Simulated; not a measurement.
Consider the isomerisation: `O=[C]1C[CH2][AlH]1` → `C[C]1=[C](O)[AlH]1`.

Computed with an electronic-structure code on PBE0-D4/def2-TZVP structures; ΔE is electronic, products minus reactants. CCSD(T)/CBS is the MP2 limit (def2-TZVPP, def2-QZVPP) plus CCSD(T) − MP2 in def2-TZVPP, frozen cores. Functionals use def2-TZVPP. HSE06 is defined as in plane-wave codes. Each species was taken in one conformer, which may not be the lowest.

Q: Is it downhill or uphill in electronic energy at CCSD(T)/CBS, and by how much? (Estimate.)

A: the program gave: Uphill: ΔE = +53.3 kJ/mol.

Q: What do these levels give: PBE0-D4, HSE06-D4, BHLYP-D4, CAM-B3LYP-D4, PBE-QIDH, PBE, r2SCANh, BHLYP, CAM-B3LYP, RPA@PBE/def2-TZVPP, SCS-MP2/def2-TZVPP, SCS-MP2/def2-QZVPP? (Best estimate.)

A: The calculation gave: PBE0-D4 55.0, HSE06-D4 54.7, BHLYP-D4 56.8, CAM-B3LYP-D4 58.6, PBE-QIDH 52.7, PBE 57.1, r2SCANh 49.9, BHLYP 56.4, CAM-B3LYP 58.5, RPA@PBE/def2-TZVPP 66.0, SCS-MP2/def2-TZVPP 56.6, SCS-MP2/def2-QZVPP 54.6 kJ/mol.

Largest T1 diagnostic among the species: 0.015.

From BLYP to BHLYP (50 % exact exchange), in def2-TZVPP and without D4, ΔE moves by −4.6 kJ/mol. Leaving LDA and LC-ωPBE aside and taking each functional with its dispersion term where it has one, the values, not all of them listed here, spread over 13.5 kJ/mol, from r2SCAN0-D4 to ωB97X-V. LDA lies −11.0 kJ/mol from PBE without D4.

Wall times of runs on species here (10 atoms): LC-wPBE/def2-TZVPP single point (2 runs), 4.3 to 5 s each; CAM-B3LYP-D4/def2-TZVPP single point (2 runs), 5.5 s each; MP2/def2-QZVPP single point (2 runs), 38 to 47 s each; CCSD(T)/def2-TZVPP single point (2 runs), 5.8 to 9.8 min each. They ran on 2 threads of Arm Neoverse V1 or Intel Xeon Platinum 8259CL. The hosts were shared, and the program was a development build.
